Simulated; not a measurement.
C3H9ITi⁺, that is TiIMe3 with one electron fewer. Total charge 1; doublet. Geometry PBE-D4/def2-SVP, that of the neutral singlet; atoms count from 1.

```xyz
14

Ti   -0.3551    0.1616    0.3908
I    -2.0241    0.9185    2.2271
C     1.3127    1.3577    0.3489
H     1.0191    2.4174    0.1871
H     1.9657    1.0205   -0.4869
H     1.8646    1.2703    1.3099
C    -1.2066    0.2311   -1.4757
H    -2.0917   -0.4399   -1.5160
H    -0.4498   -0.1060   -2.2189
H    -1.5208    1.2710   -1.7110
C     0.2821   -1.7650    0.6995
H    -0.5801   -2.4640    0.6411
H     0.7629   -1.8543    1.6976
H     1.0209   -2.0188   -0.0935
```

In the def2 sets I takes a core potential; there is no spin–orbit coupling.

(1) Estimate the Mulliken populations from the PBE0/def2-TZVP orbitals of the program.

(2) Where does the spin sit?

(3) And the Mayer bond orders between heavy atoms (over 0.3)?

Answers

(1) 
| atom | charge (e) | spin (α − β) | d electrons |
| --- | --- | --- | --- |
| Ti1 | 0.80 | -0.04 | 2.24 |
| I2 | 0.14 | 0.60 | – |
| C3 | -0.57 | 0.22 | – |
| H4 | 0.20 | 0.00 | – |
| H5 | 0.20 | -0.01 | – |
| H6 | 0.20 | 0.00 | – |
| C7 | -0.58 | 0.12 | – |
| H8 | 0.19 | 0.00 | – |
| H9 | 0.20 | 0.00 | – |
| H10 | 0.20 | 0.00 | – |
| C11 | -0.58 | 0.10 | – |
| H12 | 0.19 | 0.00 | – |
| H13 | 0.20 | 0.00 | – |
| H14 | 0.19 | 0.00 | – |
Mulliken values depend strongly on the basis.

(2) Summed by element: Ti -0.04, I 0.60, C 0.44, H 0.00, of 1 unpaired in all. Largest on single atoms: I2 0.60, C3 0.22, C7 0.12.

(3) Ti1–I2 1.14 (2.59 Å); Ti1–C3 0.91 (2.05 Å); Ti1–C7 1.02 (2.05 Å); Ti1–C11 1.03 (2.05 Å).
